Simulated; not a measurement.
Reactions of `[GeH3][C]#[C][GeH3]`.

Isolated molecules relaxed with PBE0-D4/def2-TZVP; ΔE leaves out vibrations. CCSD(T)/CBS is the MP2 limit (def2-TZVPP, def2-QZVPP) plus CCSD(T) − MP2 in def2-TZVPP, frozen cores. def2 core potentials past Kr. For Ge, Se, Te outer-core shells are correlated without core-valence functions, which leaves a few kJ/mol of doubt a bond. Scalar relativity is left out up to krypton. One conformer a species, not always the lowest.

Question: Order these by ΔE at CCSD(T)/CBS, lowest first. (Best estimate.)
A. `[GeH3][C]#[C][GeH3]` + `[GeH3][SeH]` → `[GeH3][Se][GeH3]` + `C#[C][GeH3]`
B. `[GeH3][C]#[C][GeH3]` + `O[SiH](F)O[SiH2]F` → `O[SiH](F)[O][GeH3]` + `F[SiH2]C#[C][GeH3]`
C. `[GeH3][C]#[C][GeH3]` + `CCC#CF` → `FC#C[CH2][GeH3]` + `CC#[C][GeH3]`
D. `[GeH3][C]#[C][GeH3]` + `F[SiH2][GeH3]` → `[GeH3][SiH2][GeH3]` + `FC#[C][GeH3]`
E. `[GeH3][C]#[C][GeH3]` + `C[Te][SiH2]O` → `C[Te][GeH3]` + `O[SiH2]C#[C][GeH3]`
F. `[GeH3][C]#[C][GeH3]` + `O[SiH3]` → `[SiH3][O][GeH3]` + `C#[C][GeH3]`

Answer: A (-10.8 kcal/mol), E (-7.1 kcal/mol), F (-4.0 kcal/mol), C (+2.1 kcal/mol), B (+16.0 kcal/mol), D (+60.6 kcal/mol).

Largest T1 diagnostic: 0.013, for `FC#[C][GeH3]`.

Wall-clock times of runs on species here: CCSD(T)/def2-TZVPP single point (18 runs), 5.5 s to 5 min each. They ran on 2 to 4 threads of various AMD EPYC, Arm Neoverse and Intel Xeon processors (where recorded), plus one NVIDIA H100 GPU for one of the runs. Some shared hosts and GPUs; development build.
